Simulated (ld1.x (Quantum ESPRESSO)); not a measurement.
# Transferability test, TM potential for Po (Z = 84)

polonium, norm-conserving Troullier–Martins (Kleinman–Bylander form), made with ld1.x (Quantum ESPRESSO) 7.5 (PBE, non-relativistic). Core [Kr] 4d10 4f14, reference 5s2 5p6 5d10 6s1.5 6p4.5. Waves: 5s (bound): rc 0.85 bohr; 5p (bound): rc 1.20 bohr; 5d (bound): rc 1.50 bohr. Local part: all-electron potential smoothed inside 1.35 bohr (lloc = -1). Core correction: a·sin(br)/r model core inside 0.40 bohr.

Occupied shells without a wave of their own: 6p, 6s. They enter only through the test configuration that unscreens the potential, and ld1.x also counts them in the model core charge.

Energies are relative to the spin-unpolarised reference configuration 5s2 5p6 5d10 6s1.5 6p4.5; without spin polarisation the order of configurations can differ from experiment.

ld1.x takes every shell without a wave as core, so the model core holds the 6p, 6s electrons as well and exchange and correlation see them twice. This cancels in the reference configuration, but the file is broken for other ones, and its errors say nothing about a proper core correction.

```
 valence configuration  charge  ΔE all-electron (eV)  error AE − PS (meV)
  5s2 5p6 5d10 6s2 6p4       0                -3.729                  -28
  5s2 5p6 5d10 6s2 6p3      +1                 5.573                 -192
  5s2 5p6 5d10 6s2 6p2      +2                22.486                 -606
  5s2 5p6 5d10 6s1 6p5       0                 3.763                  +26
5s2 5p6 5d10 6s2 6p3.5    +0.5                 0.020                  -82
  5s2 5p6 5d10 6s2 6p0      +4                81.679                -2401
  5s2 5p6 5d10 6s1 6p4      +1                13.550                  -97
```

Levels in the configuration 5s2 5p6 5d10 6s1 6p4:

| level | all-electron (eV) | pseudo (eV) |
| --- | --- | --- |
| 5s | -146.395 | -146.507 |
| 5p | -108.989 | -109.100 |
| 5d | -47.090 | -47.198 |
| 6s | -21.518 | -21.664 |
| 6p | -13.484 | -13.719 |

Time and hardware: the calculation behind this needed 1.2 s of wall time on one thread (processor not recorded).
